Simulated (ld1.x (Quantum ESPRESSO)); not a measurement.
**Building the RRKJ potential for neodymium (Nd) (PBEsol, scalar-relativistic).**

Input for ld1.x (Quantum ESPRESSO) 7.5:

```
&input
   title='Nd', zed=60., rel=1, dft='PBESOL', iswitch=3,
   config='[Xe] 4f4 5d0.5 6s1.5 6p0',
   nld=4, rlderiv=4.30, eminld=-4.0, emaxld=5.0, deld=0.02
 /
 &inputp
   pseudotype=2, tm=.false., rho0=0.02, lloc=1,
   nlcc=.false.,
   file_pseudopw='Nd.UPF', file_wfcaegen='ae.wfc', file_wfcncgen='nc.wfc', file_beta='beta', file_chi='chi'
 /
4
6S  1  0   1.50   0.00  3.95  3.95  0.0
5D  3  2   0.50   0.00  3.95  3.95  0.0
4F  4  3   4.00   0.00  1.20  1.20  0.0
5P  2  1   6.00   0.00  1.65  1.65  0.0
 &test
   configts(1)='4f4 5p6 5d0.5 6s1.5 6p0'
 /
```

Command:

```bash
ld1.x < Nd.in > Nd.out
```

Output (shortened: banner, matrices, multipoles, cross overlaps and the repeated all-electron block are left out):

```
[... start of the log left out ...]

     normalization and overlap integrals

     s(1S/1S) =  1.000000  <r> =   0.0236  <r2> =    0.0008  r(max) =   0.0151
     s(2S/2S) =  1.000000  <r> =   0.1010  <r2> =    0.0120  r(max) =   0.0857
     s(2P/2P) =  1.000000  <r> =   0.0888  <r2> =    0.0096  r(max) =   0.0693
     s(3S/3S) =  1.000000  <r> =   0.2664  <r2> =    0.0811  r(max) =   0.2449
     s(3P/3P) =  1.000000  <r> =   0.2646  <r2> =    0.0811  r(max) =   0.2389
     s(4S/4S) =  1.000000  <r> =   0.6074  <r2> =    0.4163  r(max) =   0.5659
     s(4P/4P) =  1.000000  <r> =   0.6433  <r2> =    0.4706  r(max) =   0.5875
     s(3D/3D) =  1.000000  <r> =   0.2418  <r2> =    0.0688  r(max) =   0.1956
     s(5S/5S) =  1.000000  <r> =   1.4737  <r2> =    2.4448  r(max) =   1.3240
     s(5P/5P) =  1.000000  <r> =   1.7338  <r2> =    3.4219  r(max) =   1.5003
     s(4D/4D) =  1.000000  <r> =   0.7072  <r2> =    0.5805  r(max) =   0.6176
     s(4F/4F) =  1.000002  <r> =   1.1425  <r2> =    1.9214  r(max) =   0.6657
     s(5D/5D) =  1.000000  <r> =   3.4717  <r2> =   15.1886  r(max) =   2.2663
     s(6S/6S) =  1.000000  <r> =   4.5020  <r2> =   23.0328  r(max) =   3.8311
     s(6P/6P) =  1.000000  <r> =   6.2993  <r2> =   45.7244  r(max) =   5.1715

     ------------------------ End of All-electron run ------------------------

     --------------------- Generating NC pseudopotential ---------------------

      Generating local pot.: lloc=1, matching radius rcloc =   1.6500
     Message from routine compute phi:
     negative determinant

      ld=  -0.037885 f2ae  0.129073 faenor  0.411393
           0        1258        1257   100.04853695435048

 %%%%%%%%%%%%%%%%%%%%%%%%%%%%%%%%%%%%%%%%%%%%%%%%%%%%%%%%%%%%%%%%%%%%%%%%%%%%%%
     Error in routine compute_chi (1):
     n is too large
 %%%%%%%%%%%%%%%%%%%%%%%%%%%%%%%%%%%%%%%%%%%%%%%%%%%%%%%%%%%%%%%%%%%%%%%%%%%%%%

     stopping ...
```

The run stopped because the Bessel-function wave could not be built (negative determinant in compute_phi), and the routine for χ then failed on it.

The run took about 0.17 s on one core of a shared server CPU.
